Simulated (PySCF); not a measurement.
PySCF input (TPSSh/def2-TZVPD):

```python
from pyscf import gto, scf, dft

mol = gto.M(
    atom='''
    Si   -1.75970509    0.01797307   -0.00365181
    I     0.55884607   -0.00570788    0.00115974
    H    -2.47847676    1.29880875   -0.00643869
    H    -2.50449345   -1.24791426   -0.00390218
    ''',
    basis='def2-tzvpd',
    ecp='def2-tzvp',
    charge=1,
    spin=0,
    verbose=4,
)

mf = dft.RKS(mol, xc='tpssh').density_fit(auxbasis='def2-universal-jkfit')
mf.grids.level = 3
mf.conv_tol = 1e-9
mf.max_cycle = 100
mf.max_memory = 1500
mf.kernel()
if not mf.converged:
    mf = mf.newton()
    mf.kernel(mf.make_rdm1())
mf.analyze()
```

Output:

```
ECP def2-tzvp not found for  H
ECP def2-tzvp not found for  Si
PySCF version 2.14.0

[INPUT] verbose = 4
[INPUT] num. atoms = 4
[INPUT] num. electrons = 40
[INPUT] charge = 1
[INPUT] spin (= nelec alpha-beta = 2S) = 0
[INPUT] symmetry False subgroup None
[INPUT] Mole.unit = angstrom
[INPUT] Symbol           X                Y                Z      unit          X                Y                Z       unit  Magmom
[INPUT]  1 Si    -1.759705090000   0.017973070000  -0.003651810000 AA   -3.325360680103   0.033964179918  -0.006900920759 Bohr   0.0
[INPUT]  2 I      0.558846070000  -0.005707880000   0.001159740000 AA    1.056066018090  -0.010786329952   0.002191590976 Bohr   0.0
[INPUT]  3 H     -2.478476760000   1.298808750000  -0.006438690000 AA   -4.683642282499   2.454392825689  -0.012167360701 Bohr   0.0
[INPUT]  4 H     -2.504493450000  -1.247914260000  -0.003902180000 AA   -4.732806701267  -2.358216178339  -0.007374051489 Bohr   0.0

nuclear repulsion = 98.1785407761861
number of shells = 44
number of NR pGTOs = 195
number of NR cGTOs = 120
basis = def2-tzvpd
ecp = def2-tzvp

******** <class 'pyscf.df.df_jk.DFRKS'> ********
method = DFRKS
initial guess = minao
damping factor = 0
level_shift factor = 0
DIIS = <class 'pyscf.scf.diis.CDIIS'>
diis_start_cycle = 1
diis_space = 8
diis_damp = 0
SCF conv_tol = 1e-09
SCF conv_tol_grad = None
SCF max_cycles = 100
direct_scf = False
XC library pyscf.dft.libxc version 7.1.2
    S. Lehtola, C. Steigemann, M. J. T. Oliveira, and M. A. L. Marques,  SoftwareX 7, 1–5 (2018)
XC functionals = tpssh
    V. N. Staroverov, G. E. Scuseria, J. Tao, and J. P. Perdew,  J. Chem. Phys. 119, 12129 (2003)
radial grids:
    Treutler-Ahlrichs [JCP 102, 346 (1995); DOI:10.1063/1.469408] (M4) radial grids

becke partition: Becke, JCP 88, 2547 (1988); DOI:10.1063/1.454033
pruning grids: <function nwchem_prune>
grids dens level: 3
symmetrized grids: False
atomic radii adjust function: <function treutler_atomic_radii_adjust>
small_rho_cutoff = 0
Set gradient conv threshold to 3.16228e-05
Initial guess from minao.
tot grids = 60760
******** <class 'pyscf.df.df.DF'> ********
auxbasis = def2-universal-jkfit
init E= -546.187279066148
  HOMO = -0.647345501861295  LUMO = -0.552608851162048  gap/eV = 2.57792
cycle= 1 E= -585.802864003704  delta_E= -39.6  |g|= 3.66  |ddm|= 19.8
  HOMO = -0.304795279679219  LUMO = -0.286961873502864  gap/eV = 0.48527
cycle= 2 E= -580.127609842197  delta_E= 5.68  |g|= 5.08  |ddm|= 9.75
  HOMO = -0.377658946562337  LUMO = -0.256654681746008  gap/eV = 3.29269
cycle= 3 E= -587.460600193728  delta_E= -7.33  |g|= 1.14  |ddm|= 6.34
  HOMO = -0.428593871446438  LUMO = -0.379164046527595  gap/eV = 1.34505
cycle= 4 E= -587.335328377914  delta_E= 0.125  |g|=  1.4  |ddm|=  2.7
  HOMO = -0.472412148926136  LUMO = -0.348006816421338  gap/eV = 3.38524
cycle= 5 E= -588.035006220032  delta_E= -0.7  |g|= 0.183  |ddm|= 1.64
  HOMO = -0.497424375952334  LUMO = -0.358401145745923  gap/eV = 3.78301
cycle= 6 E= -588.043354982844  delta_E= -0.00835  |g|= 0.0849  |ddm|= 0.285
  HOMO = -0.485050605357367  LUMO = -0.352002066520215  gap/eV = 3.62044
cycle= 7 E= -588.044940375521  delta_E= -0.00159  |g|= 0.0262  |ddm|= 0.0998
  HOMO = -0.487887105237733  LUMO = -0.350859894551705  gap/eV = 3.72870
cycle= 8 E= -588.045173047186  delta_E= -0.000233  |g|= 0.00427  |ddm|= 0.0376
  HOMO = -0.488226301389202  LUMO = -0.351262542589937  gap/eV = 3.72697
cycle= 9 E= -588.045177559309  delta_E= -4.51e-06  |g|= 0.000692  |ddm|= 0.00446
  HOMO = -0.488183445280874  LUMO = -0.351254472340935  gap/eV = 3.72603
cycle= 10 E= -588.045177675194  delta_E= -1.16e-07  |g|= 0.000152  |ddm|= 0.000625
  HOMO = -0.488168655356997  LUMO = -0.351255430094642  gap/eV = 3.72560
cycle= 11 E= -588.045177682347  delta_E= -7.15e-09  |g|= 4.66e-05  |ddm|= 0.000166
  HOMO = -0.488165951312591  LUMO = -0.351258903135381  gap/eV = 3.72543
cycle= 12 E= -588.045177683188  delta_E= -8.41e-10  |g|= 6.41e-06  |ddm|= 6.8e-05
  HOMO = -0.488167518329912  LUMO = -0.351258093843327  gap/eV = 3.72550
Extra cycle  E= -588.045177683143  delta_E= 4.48e-11  |g|= 1.4e-05  |ddm|= 2.44e-05
converged SCF energy = -588.045177683143
**** SCF Summaries ****
Total Energy =                        -588.045177683143265
Nuclear Repulsion Energy =              98.178540776186082
One-electron Energy =                -1105.836298888189958
Two-electron Energy =                  419.612580428860554
Two-electron Coulomb Energy =          463.155377935758679
DFT Exchange-Correlation Energy =      -43.542797506898147
HOMO-LUMO gap [eV] =                     3.725495199480497
**** MO energy ****
MO #1   energy= -66.2960497816141  occ= 2
MO #2   energy= -7.00312547112631  occ= 2
MO #3   energy= -5.52276519592208  occ= 2
MO #4   energy= -5.03801258680058  occ= 2
MO #5   energy= -5.0326354106573   occ= 2
MO #6   energy= -5.02757376615657  occ= 2
MO #7   energy= -3.87623970608256  occ= 2
MO #8   energy= -3.86793536430976  occ= 2
MO #9   energy= -3.86469428984101  occ= 2
MO #10  energy= -2.11256593628385  occ= 2
MO #11  energy= -2.11080352887791  occ= 2
MO #12  energy= -2.10674654566478  occ= 2
MO #13  energy= -2.10197519856163  occ= 2
MO #14  energy= -2.10142228958121  occ= 2
MO #15  energy= -0.925599496797346 occ= 2
MO #16  energy= -0.747727116280132 occ= 2
MO #17  energy= -0.605674200728207 occ= 2
MO #18  energy= -0.579008637784923 occ= 2
MO #19  energy= -0.510336939142422 occ= 2
MO #20  energy= -0.488167518329912 occ= 2
MO #21  energy= -0.351258093843327 occ= 0
MO #22  energy= -0.264779043205285 occ= 0
MO #23  energy= -0.191367422523242 occ= 0
MO #24  energy= -0.177419449331751 occ= 0
MO #25  energy= -0.155694960147607 occ= 0
MO #26  energy= -0.127445606623602 occ= 0
MO #27  energy= -0.113009623937288 occ= 0
MO #28  energy= -0.100488870661194 occ= 0
MO #29  energy= -0.0980736705582422 occ= 0
MO #30  energy= -0.0968409164417445 occ= 0
MO #31  energy= -0.0840678634872549 occ= 0
MO #32  energy= -0.0742099401680765 occ= 0
MO #33  energy= -0.0563191943687909 occ= 0
MO #34  energy= -0.0427347100493238 occ= 0
MO #35  energy= -0.0320054921271358 occ= 0
MO #36  energy= -0.0144275144065316 occ= 0
MO #37  energy= 0.0125738538797175 occ= 0
MO #38  energy= 0.0231730400621679 occ= 0
MO #39  energy= 0.028751922857254  occ= 0
MO #40  energy= 0.035344846595622  occ= 0
MO #41  energy= 0.0571738815327359 occ= 0
MO #42  energy= 0.0720193345405052 occ= 0
MO #43  energy= 0.0725112009322867 occ= 0
MO #44  energy= 0.0749775322890039 occ= 0
MO #45  energy= 0.0867820593074331 occ= 0
MO #46  energy= 0.0969305355674729 occ= 0
MO #47  energy= 0.115377920644289  occ= 0
MO #48  energy= 0.133717580456196  occ= 0
MO #49  energy= 0.149557508695736  occ= 0
MO #50  energy= 0.153509182365907  occ= 0
MO #51  energy= 0.158123789056138  occ= 0
MO #52  energy= 0.159658668884545  occ= 0
MO #53  energy= 0.163880308664881  occ= 0
MO #54  energy= 0.183441499319637  occ= 0
MO #55  energy= 0.18579286858432   occ= 0
MO #56  energy= 0.229036698386349  occ= 0
MO #57  energy= 0.253151518371202  occ= 0
MO #58  energy= 0.271288691770175  occ= 0
MO #59  energy= 0.276411575186392  occ= 0
MO #60  energy= 0.295243238196906  occ= 0
MO #61  energy= 0.305068970814952  occ= 0
MO #62  energy= 0.345784104518695  occ= 0
MO #63  energy= 0.438202469183143  occ= 0
MO #64  energy= 0.481007246431376  occ= 0
MO #65  energy= 0.564070359356522  occ= 0
MO #66  energy= 0.587307457232897  occ= 0
MO #67  energy= 0.597735534193306  occ= 0
MO #68  energy= 0.614792944274044  occ= 0
MO #69  energy= 0.620549137630087  occ= 0
MO #70  energy= 0.620928511069241  occ= 0
MO #71  energy= 0.634670361226749  occ= 0
MO #72  energy= 0.722550059646319  occ= 0
MO #73  energy= 0.781339064443772  occ= 0
MO #74  energy= 0.825543111958945  occ= 0
MO #75  energy= 0.829638745043738  occ= 0
MO #76  energy= 0.854676782256143  occ= 0
MO #77  energy= 0.85774992794376   occ= 0
MO #78  energy= 0.912462731352699  occ= 0
MO #79  energy= 0.917584221122815  occ= 0
MO #80  energy= 0.940520480468232  occ= 0
MO #81  energy= 0.969641810848948  occ= 0
MO #82  energy= 0.984490700245803  occ= 0
MO #83  energy= 0.989758623071608  occ= 0
MO #84  energy= 1.01104874380388   occ= 0
MO #85  energy= 1.08430644939175   occ= 0
MO #86  energy= 1.19609020725494   occ= 0
MO #87  energy= 1.22734936748658   occ= 0
MO #88  energy= 1.24122219129535   occ= 0
MO #89  energy= 1.2732976759378    occ= 0
MO #90  energy= 1.2740443431144    occ= 0
MO #91  energy= 1.28231147272084   occ= 0
MO #92  energy= 1.28649369260646   occ= 0
MO #93  energy= 1.29950241876909   occ= 0
MO #94  energy= 1.36449480443528   occ= 0
MO #95  energy= 1.59483940997057   occ= 0
MO #96  energy= 1.69543791577892   occ= 0
MO #97  energy= 1.73196531598928   occ= 0
MO #98  energy= 1.74614015106358   occ= 0
MO #99  energy= 1.99853018773314   occ= 0
MO #100 energy= 2.22956429233655   occ= 0
MO #101 energy= 2.30140892394462   occ= 0
MO #102 energy= 2.66452796179375   occ= 0
MO #103 energy= 2.78139383523542   occ= 0
MO #104 energy= 2.7870496327092    occ= 0
MO #105 energy= 2.80908317538826   occ= 0
MO #106 energy= 2.82232038689585   occ= 0
MO #107 energy= 2.85772187947432   occ= 0
MO #108 energy= 2.93269912541824   occ= 0
MO #109 energy= 2.97531550402144   occ= 0
MO #110 energy= 3.07100268146869   occ= 0
MO #111 energy= 4.1494616143071    occ= 0
MO #112 energy= 5.7656705210171    occ= 0
MO #113 energy= 6.01791446235457   occ= 0
MO #114 energy= 6.05134779514649   occ= 0
MO #115 energy= 10.0334664011119   occ= 0
MO #116 energy= 34.2649403022041   occ= 0
MO #117 energy= 34.2912852906855   occ= 0
MO #118 energy= 34.4300146267615   occ= 0
MO #119 energy= 42.5773700467432   occ= 0
MO #120 energy= 117.919553768746   occ= 0

WARN: Weak orthogonality for localized orbitals 7.540971514299635e-09

 ** Mulliken pop on meta-lowdin orthogonal AOs  **
 ** Mulliken pop  **
pop of  0 Si 1s           1.99999
pop of  0 Si 2s           1.99968
pop of  0 Si 3s           1.35449
pop of  0 Si 4s           0.03597
pop of  0 Si 5s           0.01301
pop of  0 Si 6s           0.00748
pop of  0 Si 2px          1.99985
pop of  0 Si 2py          1.99991
pop of  0 Si 2pz          1.99984
pop of  0 Si 3px          1.09209
pop of  0 Si 3py          1.03573
pop of  0 Si 3pz          0.50958
pop of  0 Si 4px          0.03580
pop of  0 Si 4py          0.08134
pop of  0 Si 4pz          0.01916
pop of  0 Si 5px          0.02679
pop of  0 Si 5py          0.00006
pop of  0 Si 5pz          0.00091
pop of  0 Si 6px          0.00004
pop of  0 Si 6py          0.00002
pop of  0 Si 6pz          0.00011
pop of  0 Si 3dxy         0.08495
pop of  0 Si 3dyz         0.00029
pop of  0 Si 3dz^2        0.01796
pop of  0 Si 3dxz         0.10785
pop of  0 Si 3dx2-y2      0.09198
pop of  0 Si 4dxy         0.07079
pop of  0 Si 4dyz         0.00141
pop of  0 Si 4dz^2        0.00275
pop of  0 Si 4dxz         0.06096
pop of  0 Si 4dx2-y2      0.01057
pop of  0 Si 5dxy         0.01295
pop of  0 Si 5dyz         0.00065
pop of  0 Si 5dz^2        0.00696
pop of  0 Si 5dxz         0.00471
pop of  0 Si 5dx2-y2      0.01950
pop of  0 Si 4f-3         0.02254
pop of  0 Si 4f-2         0.00002
pop of  0 Si 4f-1         0.00818
pop of  0 Si 4f+0         0.01164
pop of  0 Si 4f+1         0.01077
pop of  0 Si 4f+2         0.01682
pop of  0 Si 4f+3         0.01571
pop of  1 I 4s            1.77146
pop of  1 I 5s            1.91761
pop of  1 I 6s            0.06112
pop of  1 I 7s            0.02946
pop of  1 I 8s            0.01182
pop of  1 I 9s            0.00067
pop of  1 I 10s           0.07900
pop of  1 I 4px           0.02097
pop of  1 I 4py           0.32853
pop of  1 I 4pz           0.33634
pop of  1 I 5px           1.64404
pop of  1 I 5py           1.68630
pop of  1 I 5pz           1.68999
pop of  1 I 6px           0.21054
pop of  1 I 6py           0.40485
pop of  1 I 6pz           1.40468
pop of  1 I 7px           1.15519
pop of  1 I 7py           0.06459
pop of  1 I 7pz           0.04342
pop of  1 I 8px           0.11742
pop of  1 I 8py           0.00073
pop of  1 I 8pz           0.00966
pop of  1 I 9px           0.12321
pop of  1 I 9py           0.01343
pop of  1 I 9pz           0.00224
pop of  1 I 4dxy          1.40550
pop of  1 I 4dyz          1.40516
pop of  1 I 4dz^2         1.40406
pop of  1 I 4dxz          1.40548
pop of  1 I 4dx2-y2       1.99499
pop of  1 I 5dxy          0.24102
pop of  1 I 5dyz          0.23724
pop of  1 I 5dz^2         0.22720
pop of  1 I 5dxz          0.23236
pop of  1 I 5dx2-y2       0.00422
pop of  1 I 6dxy          0.18262
pop of  1 I 6dyz          0.18247
pop of  1 I 6dz^2         0.17667
pop of  1 I 6dxz          0.18154
pop of  1 I 6dx2-y2       0.00483
pop of  1 I 7dxy          0.16849
pop of  1 I 7dyz          0.17414
pop of  1 I 7dz^2         0.18552
pop of  1 I 7dxz          0.18559
pop of  1 I 7dx2-y2       0.01533
pop of  1 I 4f-3          0.00006
pop of  1 I 4f-2          0.00000
pop of  1 I 4f-1          0.00000
pop of  1 I 4f+0          0.00003
pop of  1 I 4f+1          0.00004
pop of  1 I 4f+2          0.00010
pop of  1 I 4f+3          0.00010
pop of  1 I 5f-3          0.00009
pop of  1 I 5f-2          0.00000
pop of  1 I 5f-1          0.00004
pop of  1 I 5f+0          0.00001
pop of  1 I 5f+1          0.00035
pop of  1 I 5f+2          0.00004
pop of  1 I 5f+3          0.00037
pop of  2 H 1s            0.99388
pop of  2 H 2s            0.01202
pop of  2 H 3s            0.00541
pop of  2 H 2px           0.00539
pop of  2 H 2py           0.00790
pop of  2 H 2pz           0.00103
pop of  2 H 3px           0.00342
pop of  2 H 3py           0.00288
pop of  2 H 3pz           0.00067
pop of  3 H 1s            0.99388
pop of  3 H 2s            0.01203
pop of  3 H 3s            0.00541
pop of  3 H 2px           0.00547
pop of  3 H 2py           0.00781
pop of  3 H 2pz           0.00103
pop of  3 H 3px           0.00340
pop of  3 H 3py           0.00291
pop of  3 H 3pz           0.00067
 ** Mulliken atomic charges  **
charge of    0Si =     -0.79181
charge of    1I =      1.85704
charge of    2H =     -0.03260
charge of    3H =     -0.03262

WARN: System has nonzero charge 1; the dipole moment is origin-dependent.
Location of origin: [0. 0. 0.]

Dipole moment(X, Y, Z, Debye): -4.90886,  0.05013, -0.01019
```

The populations and charges printed by `analyze()` are taken on meta-Löwdin orbitals, which here represent the shells of the ECP iodine badly (four of its filled 4d orbitals get only about 1.4 electrons each). The charges of +1.86 on I and −0.79 on Si are an artefact of that projection and do not describe the polarity of SiH₂I⁺. Plain Mulliken analysis of the same density gives Si +0.22, I +0.40 and +0.19 on each H. The total energy, orbital energies and dipole are unaffected.
